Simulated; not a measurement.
# Two structures, one formula

Two relaxed structures of C$_{2}$H$_{3}$BO, closed shell (PBE0-D4/def2-TZVP; forces vanish, vibrations not checked).

A:

```xyz
7
angstrom
C -0.0390 -0.4430 1.7634
C 0.0972 0.2220 0.7006
B 0.2673 0.5961 -0.6636
O -0.1699 -0.5902 -1.5748
H -0.2765 -1.3541 -0.9742
H 0.6365 1.4987 -1.3408
H 0.3227 -0.7990 -2.3816
```

B:

C1  (-0.150, 0.127, 1.990)
C2  (-0.013, 0.096, 0.792)
B3  (0.218, 0.114, -0.714)
O4  (-0.516, -0.707, -1.496)
H5  (-0.279, 0.146, 3.048)
H6  (1.039, 0.847, -1.192)
H7  (-0.299, -0.623, -2.428)
(Å)

Basis: def2-TZVPP; cores frozen in the correlated methods. B3LYP uses VWN-RPA correlation.

Task: Which structure is lower at CCSD(T), and by how much? (An estimate is asked for; the value comes from the calculation.)

Result: Computed: B, by 357.8 kJ/mol (electronic energy, against the other). By their contacts, A is C₂H₃BO ([C][C][BH][OH2]) and B is C₂H₃BO ([CH][C][BH][OH]).

All methods give the same order:

```tsv
method	E(B) − E(A) (kJ/mol)
PBE-D4	-347.3
r2SCAN-D4	-353.3
PBE0-D4	-355.8
B3LYP-D4	-354.2
wB97M-V	-351.0
HF	-366.6
MP2	-367.7
CCSD	-365.9
CCSD(T)	-357.8
```

T1 diagnostic: at most 0.016.

Labels in which every atom is bracketed show which atoms are joined, not bond orders.

For scale, one of the runs: CCSD(T)/def2-TZVPP, 166 basis functions, launched by `dft run in.yaml --threads 2 --pin off --events-out ev --progress --plain --max-ram 4352MiB`. Hardware: 2 CPU threads of an Arm Neoverse V1, shared host. Wall time 38 s; peak host memory 1.4 GiB.
